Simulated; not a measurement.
Species: Pa III. Configuration: [Rn] 5f2 6d1.

Method: Dirac Kohn-Sham, PBE, spin-unpolarised, spherical densities, finite nucleus; open shells fill j = l - 1/2 first; Fermi nuclear charge, rms radius 5.6995 fm; computed with a radial shooting solver on a logarithmic mesh with Libxc functionals.

Energy parts (eV):
total: -742483.35
kinetic: 902854.59
electron-nucleus: -1909119.58
Hartree: 276532.59
exchange-correlation: -12750.95

Orbitals (lengths in bohr, moments of r in powers of bohr; <r^-3> diverges for s and p1/2; r(max) is where P^2 peaks; r(90%) holds 90 % of the orbital's charge):
1s1/2: occ. 2; eigenvalue (eV) -112641.4; r(max) 0.008290; r(90%) 0.0257; <r^4> 2.080e-07
2s1/2: occ. 2; eigenvalue (eV) -20961.28; r(max) 0.04938; r(90%) 0.0909; <r^4> 0.00002838
2p1/2: occ. 2; eigenvalue (eV) -20224.95; r(max) 0.03532; r(90%) 0.0788; <r^4> 0.00001626
2p3/2: occ. 4; eigenvalue (eV) -16599.97; r(max) 0.04413; <r^-3> 33960; r(90%) 0.0922; <r^4> 0.00003017
3s1/2: occ. 2; eigenvalue (eV) -5279.932; r(max) 0.1393; r(90%) 0.221; <r^4> 0.001010
3p1/2: occ. 2; eigenvalue (eV) -4940.870; r(max) 0.1290; r(90%) 0.213; <r^4> 0.0008572
3p3/2: occ. 4; eigenvalue (eV) -4108.167; r(max) 0.1465; <r^-3> 8382; r(90%) 0.238; <r^4> 0.001346
3d3/2: occ. 4; eigenvalue (eV) -3561.754; r(max) 0.1128; <r^-3> 1490; r(90%) 0.213; <r^4> 0.0008546
3d5/2: occ. 6; eigenvalue (eV) -3391.774; r(max) 0.1174; <r^-3> 1154; r(90%) 0.220; <r^4> 0.0009730
4s1/2: occ. 2; eigenvalue (eV) -1344.086; r(max) 0.3103; r(90%) 0.467; <r^4> 0.02065
4p1/2: occ. 2; eigenvalue (eV) -1190.992; r(max) 0.3062; r(90%) 0.470; <r^4> 0.02107
4p3/2: occ. 4; eigenvalue (eV) -975.1592; r(max) 0.3403; <r^-3> 2196; r(90%) 0.521; <r^4> 0.03182
4d3/2: occ. 4; eigenvalue (eV) -728.7311; r(max) 0.3284; <r^-3> 364.8; r(90%) 0.531; <r^4> 0.03370
4d5/2: occ. 6; eigenvalue (eV) -688.9030; r(max) 0.3382; <r^-3> 275.1; r(90%) 0.546; <r^4> 0.03781
4f5/2: occ. 6; eigenvalue (eV) -365.3914; r(max) 0.2888; <r^-3> 67.24; r(90%) 0.559; <r^4> 0.04149
4f7/2: occ. 8; eigenvalue (eV) -355.1255; r(max) 0.2931; <r^-3> 63.02; r(90%) 0.567; <r^4> 0.04389
5s1/2: occ. 2; eigenvalue (eV) -305.2481; r(max) 0.6477; r(90%) 0.965; <r^4> 0.3823
5p1/2: occ. 2; eigenvalue (eV) -246.2964; r(max) 0.6673; r(90%) 1.01; <r^4> 0.4631
5p3/2: occ. 4; eigenvalue (eV) -196.1154; r(max) 0.7391; <r^-3> 508.4; r(90%) 1.13; <r^4> 0.7063
5d3/2: occ. 4; eigenvalue (eV) -109.5152; r(max) 0.8027; <r^-3> 69.02; r(90%) 1.30; <r^4> 1.239
5d5/2: occ. 6; eigenvalue (eV) -102.1143; r(max) 0.8265; <r^-3> 51.32; r(90%) 1.34; <r^4> 1.409
5f5/2: occ. 2; eigenvalue (eV) -15.0996; r(max) 1.103; <r^-3> 5.006; r(90%) 2.50; <r^4> 18.64
5f7/2: occ. 0; eigenvalue (eV) -14.3826; r(max) 1.126; <r^-3> 4.545; r(90%) 2.58; <r^4> 21.27
6s1/2: occ. 2; eigenvalue (eV) -57.9322; r(max) 1.388; r(90%) 2.15; <r^4> 9.376
6p1/2: occ. 2; eigenvalue (eV) -41.0898; r(max) 1.519; r(90%) 2.43; <r^4> 15.24
6p3/2: occ. 4; eigenvalue (eV) -32.9037; r(max) 1.711; <r^-3> 80.06; r(90%) 2.76; <r^4> 25.26
6d3/2: occ. 1; eigenvalue (eV) -14.2472; r(max) 2.298; <r^-3> 6.034; r(90%) 4.12; <r^4> 122.1
6d5/2: occ. 0; eigenvalue (eV) -13.6117; r(max) 2.387; <r^-3> 4.389; r(90%) 4.28; <r^4> 141.4

The highest occupied level is 6d3/2 at -14.247 eV. The configuration is held as typed, so some empty levels lie below it. Summed over all electrons, <r^2> = 62.20 bohr^2, which gives a Langevin (diamagnetic) susceptibility term of -49.3 x 10^-6 cm^3/mol.

The calculation behind this took 0.28 s on one thread (processor not recorded).
